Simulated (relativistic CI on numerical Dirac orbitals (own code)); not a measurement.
Line list: Electric-dipole lines, Ac LXXXIX

These numbers are calculated, not measured: Dirac equation for one electron, model QED (radiative potential, 1s self-energy scaled to tabulated hydrogen-like ionisation energies) (own radial code, finite nucleus).

CI space: 1s, 2s, 2p, 3s, 3p, 3d, 4s, 4p, 4d, 4f, 5s, 5p, 5d, 5f, 5g, 6s, 6p, 6d. Levels of other configurations are missing.

| λ vac (Å) | Lower | Upper | A (s⁻¹) | gf | Branching (%) |
| --- | --- | --- | --- | --- | --- |
| 0.1314 | 1s 2S_1/2 [1] | 2p 2P°_3/2 [4] | 3.47e+16 | 3.60e-01 | 99.2 |
| 0.1370 | 1s 2S_1/2 [1] | 2p 2P°_1/2 [2] | 4.12e+16 | 2.32e-01 | 100.0 |
| 0.5039 | 2p 2P°_1/2 [2] | 4d 2D_3/2 [12] | 1.45e+15 | 2.20e-01 | 65.6 |
| 0.5949 | 2p 2P°_3/2 [4] | 4d 2D_5/2 [15] | 1.29e+15 | 4.12e-01 | 69.8 |
| 0.6473 | 2p 2P°_1/2 [2] | 3d 2D_3/2 [7] | 4.02e+15 | 1.01e+00 | 80.8 |
| 0.6492 | 2s 2S_1/2 [3] | 3p 2P°_3/2 [8] | 1.10e+15 | 2.78e-01 | 9.9 |
| 0.6913 | 2s 2S_1/2 [3] | 3p 2P°_1/2 [5] | 1.98e+15 | 2.84e-01 | 17.6 |
| 0.7965 | 2p 2P°_3/2 [4] | 3d 2D_5/2 [9] | 3.98e+15 | 2.27e+00 | 94.3 |
| 0.8123 | 2p 2P°_3/2 [4] | 3d 2D_3/2 [7] | 6.56e+14 | 2.60e-01 | 13.2 |
| 1.5418 | 3d 2D_3/2 [7] | 5f 2F°_5/2 [21] | 2.90e+14 | 6.21e-01 | 58.7 |
| 1.5422 | 3p 2P°_3/2 [8] | 5d 2D_5/2 [22] | 2.17e+14 | 4.65e-01 | 22.3 |
| 1.5957 | 3d 2D_5/2 [9] | 5f 2F°_7/2 [24] | 2.86e+14 | 8.72e-01 | 61.1 |
| 1.8762 | 3p 2P°_1/2 [5] | 4d 2D_3/2 [12] | 3.32e+14 | 7.01e-01 | 15.0 |
| 1.8810 | 3s 2S_1/2 [6] | 4p 2P°_3/2 [13] | 1.23e+14 | 2.60e-01 | 2.5 |
| 2.0300 | 3s 2S_1/2 [6] | 4p 2P°_1/2 [10] | 2.60e+14 | 3.21e-01 | 5.6 |
| 2.2223 | 3d 2D_3/2 [7] | 4f 2F°_5/2 [14] | 8.49e+14 | 3.77e+00 | 90.4 |
| 2.2233 | 3p 2P°_3/2 [8] | 4d 2D_5/2 [15] | 4.35e+14 | 1.94e+00 | 23.5 |
| 2.3231 | 3d 2D_5/2 [9] | 4f 2F°_7/2 [16] | 8.60e+14 | 5.57e+00 | 96.5 |
| 2.3502 | 3d 2D_5/2 [9] | 4f 2F°_5/2 [14] | 5.63e+13 | 2.80e-01 | 6.0 |
| 2.4937 | 3p 2P°_3/2 [8] | 4s 2S_1/2 [11] | 1.85e+14 | 3.45e-01 | 31.4 |
| 3.1539 | 4p 2P°_3/2 [13] | 6d 2D_5/2 [30] | 5.41e+13 | 4.84e-01 | 9.5 |
| 3.2360 | 2s 2S_1/2 [3] | 2p 2P°_3/2 [4] | 5.64e+13 | 3.54e-01 | 0.2 |
| 4.1212 | 4p 2P°_1/2 [10] | 5d 2D_3/2 [19] | 5.77e+13 | 5.87e-01 | 5.0 |
| 4.4976 | 4s 2S_1/2 [11] | 5p 2P°_1/2 [17] | 5.94e+13 | 3.61e-01 | 2.5 |
| 4.7843 | 4d 2D_3/2 [12] | 5f 2F°_5/2 [21] | 1.54e+14 | 3.17e+00 | 31.1 |
| 4.7859 | 4p 2P°_3/2 [13] | 5d 2D_5/2 [22] | 8.94e+13 | 1.84e+00 | 9.2 |
| 4.9708 | 4f 2F°_5/2 [14] | 5g 2G_7/2 [23] | 2.63e+14 | 7.80e+00 | 94.4 |
| 4.9714 | 4d 2D_5/2 [15] | 5f 2F°_7/2 [24] | 1.62e+14 | 4.81e+00 | 34.7 |
| 5.0576 | 4f 2F°_7/2 [16] | 5g 2G_9/2 [25] | 2.66e+14 | 1.02e+01 | 97.8 |
| 5.4291 | 4p 2P°_3/2 [13] | 5s 2S_1/2 [18] | 6.14e+13 | 5.43e-01 | 17.1 |
| 7.6870 | 5p 2P°_1/2 [17] | 6d 2D_3/2 [28] | 1.52e+13 | 5.40e-01 | 2.2 |
| 8.8168 | 5p 2P°_3/2 [20] | 6d 2D_5/2 [30] | 2.64e+13 | 1.84e+00 | 4.6 |
| 10.080 | 5p 2P°_3/2 [20] | 6s 2S_1/2 [27] | 2.45e+13 | 7.46e-01 | 10.7 |
| 10.093 | 5d 2D_3/2 [19] | 6p 2P°_1/2 [26] | 1.51e+13 | 4.61e-01 | 1.1 |
| 10.707 | 3p 2P°_1/2 [5] | 3d 2D_3/2 [7] | 6.44e+12 | 4.42e-01 | 0.1 |
| 10.848 | 3s 2S_1/2 [6] | 3p 2P°_3/2 [8] | 9.25e+12 | 6.53e-01 | 0.1 |
| 25.673 | 4p 2P°_1/2 [10] | 4d 2D_3/2 [12] | 2.00e+12 | 7.92e-01 | 0.1 |
| 26.009 | 4s 2S_1/2 [11] | 4p 2P°_3/2 [13] | 2.29e+12 | 9.28e-01 | 0.0 |
| 50.730 | 5p 2P°_1/2 [17] | 5d 2D_3/2 [19] | 7.14e+11 | 1.10e+00 | 0.1 |
| 51.389 | 5s 2S_1/2 [18] | 5p 2P°_3/2 [20] | 7.53e+11 | 1.19e+00 | 0.0 |
| 88.513 | 6p 2P°_1/2 [26] | 6d 2D_3/2 [28] | 2.96e+11 | 1.39e+00 | 0.0 |
| 89.658 | 6s 2S_1/2 [27] | 6p 2P°_3/2 [29] | 3.01e+11 | 1.45e+00 | 0.0 |
| 96.814 | 4p 2P°_3/2 [13] | 4d 2D_5/2 [15] | 4.68e+10 | 3.94e-01 | 0.0 |
| 188.86 | 5p 2P°_3/2 [20] | 5d 2D_5/2 [22] | 1.73e+10 | 5.55e-01 | 0.0 |
| 326.68 | 6p 2P°_3/2 [29] | 6d 2D_5/2 [30] | 7.36e+09 | 7.07e-01 | 0.0 |

Terms are leading LS components. Brackets give the number of a level in order of energy, since labels repeat. The list gives strong lines, with weight on those to low levels, without lines whose two gauges differ by over a factor of 2.5. Levels whose partners in the same complex of configurations lie outside the list can be far off, and so can their lines. Rates are taken at the computed energies, electric ones in the length gauge.

A run of the calculation behind this took 1.2 s of wall time on one thread (processor not recorded).
